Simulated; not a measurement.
A set of 12 reactions (group exchange), with CCSD(T)/CBS values in kJ/mol:

| reaction | ΔE |
| --- | --- |
| `C=C[CH2][GeH2][F]` + `CC#C[SiH2]C` → `C[SiH2][GeH2][F]` + `C=CCC#CC` | 54.3 |
| `C#C[SiH2]CC` + `CC(C)F` → `C#CC(C)(C)F` + `CC[SiH3]` | 65.3 |
| `C[Si](O)(Br)O[SiH3]` + `B[CH2][GeH3]` → `B[CH]([SiH3])[GeH3]` + `C[Si](O)(O)Br` | 92.8 |
| `C=COCCCl` + `CF` → `FCCCl` + `C=COC` | -1.0 |
| `CC1([SiH3])BC1` + `[AlH3]` → `[AlH2][C]1([SiH3])BC1` + CH₄ | -109.6 |
| `FBO[SiH2][SiH3]` + `OCF` → `O[SiH2][SiH3]` + `FBOCF` | 15.4 |
| `CB[SiH2][SiH2][AlH2]` + `[SiH3]Cl` → `CB[SiH2][SiH2]Cl` + `[AlH2][SiH3]` | 12.4 |
| `C[O][GeH2][CH3]` + `C=C(Cl)I` → `C[O][GeH2][I]` + `C=C(C)Cl` | -117.3 |
| `COC(F)[TeH]` + SiH₄ → `[SiH3][TeH]` + `COCF` | -108.2 |
| `CCB(O)Br` + `ClCCCCl` → `CC(Cl)CCCl` + `CB(O)Br` | -31.7 |
| `C=C[CH2][GeH2][F]` + `C[SiH3]` → `C[SiH2][GeH2][F]` + `C=CC` | -16.5 |
| `C[CH2][AlH][TeH]` + SiH₄ → `[SiH3][CH2][AlH][TeH]` + CH₄ | -73.8 |

Program: an electronic-structure code. Geometries: PBE0-D4/def2-TZVP. ΔE: electronic, gas phase. CCSD(T)/CBS adds triple-zeta CCSD(T) − MP2 to the extrapolated MP2 energy (def2 sets, frozen cores). This one scheme is used for every species. DFT in def2-TZVPP. B3LYP here is the variant with VWN-RPA as its local correlation; programs differ in this. def2 core potentials past Kr. For Br, Ge, I, Te outer-core shells are correlated without core-valence functions, which leaves a few kJ/mol of doubt a bond. Scalar relativity is left out up to krypton. Each species was taken in one conformer, which may not be the lowest.

Question: Give the mean, mean absolute and largest difference (level minus CCSD(T)/CBS, kJ/mol) for: B3LYP-D4, ωB97X-V, ωB97M-V, r2SCAN, PBE0, B3LYP, HF/def2-TZVPP, CCSD/def2-TZVPP, CCSD(T)/def2-TZVPP, HF/def2-QZVPP, MP2/def2-QZVPP, SCS-MP2/def2-QZVPP, HF/CBS(def2), MP2/CBS(def2). (Estimate.)

Answer: Computed: 
| level | mean | mean absolute | largest |
| --- | --- | --- | --- |
| B3LYP-D4 | -0.7 | 4.0 | -8.1 |
| ωB97X-V | -1.1 | 3.7 | 8.4 |
| ωB97M-V | -1.1 | 2.0 | -6.7 |
| r2SCAN | -3.0 | 3.0 | -7.3 |
| PBE0 | -4.7 | 5.8 | -15.2 |
| B3LYP | -1.7 | 5.6 | -12.2 |
| HF/def2-TZVPP | -0.9 | 10.6 | -30.7 |
| CCSD/def2-TZVPP | 0.3 | 2.3 | 5.2 |
| CCSD(T)/def2-TZVPP | 0.5 | 1.3 | -3.0 |
| HF/def2-QZVPP | -0.6 | 10.7 | -30.7 |
| MP2/def2-QZVPP | 0.3 | 2.6 | 7.1 |
| SCS-MP2/def2-QZVPP | 1.5 | 2.2 | 6.6 |
| HF/CBS(def2) | -0.5 | 10.7 | -30.6 |
| MP2/CBS(def2) | 0.0 | 2.7 | 7.0 |

The largest T1 diagnostic in the set is 0.014, for `CB[SiH2][SiH2][AlH2]` (customary mark 0.02).

CCSD(T)/CBS is a level of theory with its own doubt, and the functionals carry their triple-zeta basis error, so these figures describe this set and don't rank the functionals.

Wall times of runs on species here (4 to 15 atoms): PBE0-D4/def2-TZVPP single point (44 runs), 0.25 to 14 s each on 2 to 4 threads, plus one NVIDIA H100 GPU for 3 of the runs; B97M-V/def2-TZVPP single point (32 runs), 1 to 25 s each on 2 to 4 threads, plus one NVIDIA H100 GPU for 2 of the runs; PBE0-D4/def2-TZVP relaxation (44 runs), 0.85 s to 1.9 min each on 2 to 4 threads, plus one NVIDIA H100 GPU for 4 of the runs; PBE0-D4/def2-TZVP vibrational analysis (31 runs), 1.7 s to 6.6 min each on 2 to 4 threads, plus one NVIDIA H100 GPU for 2 of the runs. They ran on various AMD EPYC, Arm Neoverse and Intel Xeon processors (where recorded). Some hosts and some GPUs were shared, and the program was a development build.
